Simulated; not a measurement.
Results of a calculation; reference values are marked as such.
Cm, configuration [Rn] 5f7 6d1 7s2. Code: a radial shooting solver on a logarithmic mesh with Libxc functionals. Model: non-relativistic Kohn-Sham, r2SCAN, spin-unpolarised, spherical densities, point nucleus; meta-GGA in the generalised Kohn-Sham scheme; relativity is left out, which matters for an element this heavy.

Radial electron density D(r) = 4 pi r^2 rho(r):

```
   r/bohr * D(r) (the largest magnitude, 178, reaches the edge; | marks zero)
0.0005249 |*
0.0007287 |*
  0.00102 | *
 0.001416 |   *
 0.001965 |      *
  0.00275 |          *
 0.003817 |                *
 0.005342 |                         *
 0.007415 |                                *
  0.01029 |                                     *
   0.0144 |                                     *
     0.02 |                                   *
  0.02776 |                                        *
  0.03884 |                                                   *
  0.05392 |                                                      *
  0.07485 |                                               *
   0.1047 |                                                    *
   0.1454 |                                                 *
   0.2035 |                                    *
   0.2825 |                                        *
   0.3921 |                         *
   0.5487 |             *
   0.7617 |            *
    1.057 |     *
     1.48 |  *
    2.054 | *
    2.851 *
     3.99 *
    5.539 *
    7.751 *
    10.76 *
```

D(r) has 5 maxima, at r = 0.0119, 0.0486, 0.121, 0.285, 0.654 bohr, and minima at 0.0200, 0.0798, 0.208, 0.562 bohr, inside which lie 1.90, 11.42, 30.94, 62.34 electrons.

Timing: the run behind this took 0.14 s on one thread of Arm Neoverse V2. The host was shared, so the time is rough.
